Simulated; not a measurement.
Species: Am84+. Configuration: [Ne] 3s1. All-electron calculation, scalar-relativistic Kohn-Sham, PBE, spin-polarised, spherical densities, finite nucleus; open shells are filled with parallel spins first (spin-orbit coupling, left out, can overturn this in heavy ions); Fermi nuclear charge, rms radius 5.9048 fm. Program: a radial shooting solver on a logarithmic mesh with Libxc functionals.

Normalised radial functions P(r) = r R(r), r in bohr:

r	1s up	2p down	3s down
0.0005297	2.1700	0.0165	0.4520
0.0006575	2.5115	0.0233	0.5214
0.0008095	2.8816	0.0324	0.5958
0.001005	3.3106	0.0457	0.6808
0.001237	3.7668	0.0635	0.7694
0.001535	4.2832	0.0894	0.8669
0.00189	4.8153	0.1241	0.9633
0.002346	5.3928	0.1741	1.0616
0.002888	5.9550	0.2406	1.1478
0.003585	6.5182	0.3355	1.2189
0.004413	7.0052	0.4599	1.2569
0.005477	7.4058	0.6337	1.2476
0.006744	7.6372	0.8555	1.1723
0.00837	7.6577	1.1543	1.0028
0.01031	7.4155	1.5177	0.7323
0.01279	6.8593	1.9770	0.3283
0.01575	6.0351	2.4894	-0.1724
0.01954	4.9368	3.0642	-0.7689
0.02406	3.7534	3.6032	-1.3367
0.02986	2.5462	4.0590	-1.7842
0.03677	1.5497	4.2927	-1.9143
0.04563	0.7904	4.2186	-1.5736
0.05618	0.3427	3.7922	-0.7195
0.06973	0.1132	3.0252	0.5975
0.08585	0.0293	2.1221	1.9481
0.1066	0.0050	1.2315	2.9433
0.1312	0.0006	0.5916	3.1374
0.1628	0.0000	0.2110	2.5323
0.2005	0.0000	0.0568	1.5648
0.2488	0.0000	0.0096	0.6889
0.3063	0.0000	0.0011	0.2176
0.3802	0.0000	0.0001	0.0418

1s up: eigenvalue -134166 eV, 0 radial nodes, <r> = 0.0130 bohr, 90 % of the charge inside 0.0242 bohr. 2p down: eigenvalue -27844 eV, 0 radial nodes, <r> = 0.0505 bohr, 90 % of the charge inside 0.0823 bohr. 3s down (empty): eigenvalue -13134.0 eV, 2 radial nodes at r = 0.0147, 0.0636 bohr, <r> = 0.131 bohr, 90 % of the charge inside 0.191 bohr.

Time and hardware: the run behind this took 0.1 s of wall time on one thread (processor not recorded).
